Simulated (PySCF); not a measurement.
**Deuteron quadrupole couplings in `C[SiH2][SiH2]C1CC1`**

Species: C₄H₁₂Si₂.
Z-matrix (Å and degrees, PBE0-D3(BJ)/def2-SVP geometry), rows numbered from 1:
```
C 
Si  1  1.8878
Si  2  2.3530  1  111.95
C   3  1.8741  2  111.99  1    77.49
C   4  1.5098  3  121.05  2    41.51
C   5  1.4926  4   60.36  3  -111.00
H   1  1.1008  2  110.65  3   177.08
H   1  1.1004  2  111.48  3   -62.64
H   1  1.1007  2  110.39  3    57.33
H   2  1.5002  1  109.85  3   122.74
H   2  1.4987  1  109.47  3  -119.99
H   3  1.5009  2  107.95  1   -43.95
H   3  1.4992  2  109.55  1  -160.25
H   4  1.0965  3  114.11  2  -174.67
H   5  1.0947  4  118.48  6   107.98
H   5  1.0933  4  117.65  6  -108.53
H   6  1.0934  4  117.76  5   108.64
H   6  1.0947  4  118.64  5  -107.97
```

Level: PBE0/pcSseg-1 (PySCF, non-relativistic); Q(2H) = 0.00286 b; rigid geometry, the same for H and D, with no vibrational averaging.

Question: Rank these positions by the coupling χzz of a deuteron there, largest first.
A. H18 (methylene hydrogen)
B. H13 (Si–H hydrogen)
C. H9 (methyl hydrogen)

Answer: A (205 kHz), C (200 kHz), B (94 kHz).

Q: Tabulate Vzz, the asymmetry η and χzz = 234.96 MHz × Q × Vzz for every hydrogen position.

A: 
| atom | bonded to | bond length (Å) | Vzz (au) | η | χzz (kHz) |
| --- | --- | --- | --- | --- | --- |
| H7 | C1 | 1.101 | 0.2983 | 0.01 | 200 |
| H8 | C1 | 1.100 | 0.2995 | 0.01 | 201 |
| H9 | C1 | 1.101 | 0.2976 | 0.01 | 200 |
| H10 | Si2 | 1.500 | 0.1394 | 0.01 | 94 |
| H11 | Si2 | 1.499 | 0.1399 | 0.02 | 94 |
| H12 | Si3 | 1.501 | 0.1386 | 0.02 | 93 |
| H13 | Si3 | 1.499 | 0.1396 | 0.02 | 94 |
| H14 | C4 | 1.097 | 0.3029 | 0.08 | 204 |
| H15 | C5 | 1.095 | 0.3016 | 0.08 | 203 |
| H16 | C5 | 1.093 | 0.3065 | 0.08 | 206 |
| H17 | C6 | 1.093 | 0.3063 | 0.08 | 206 |
| H18 | C6 | 1.095 | 0.3049 | 0.08 | 205 |

Q: Average by the element that carries the hydrogen.

A: on C: 203 kHz over 8 positions, mean bond length 1.097 Å; on Si: 94 kHz over 4 positions, mean bond length 1.500 Å.

Geometry: PBE0-D3(BJ)/def2-SVP, one conformer, isolated molecule. A larger basis could move these couplings by a tenth or more.

The run behind these numbers computed NMR shieldings as well. Hardware: Arm Neoverse N1, one thread, no GPU (shared host). Cost: 35 s wall.
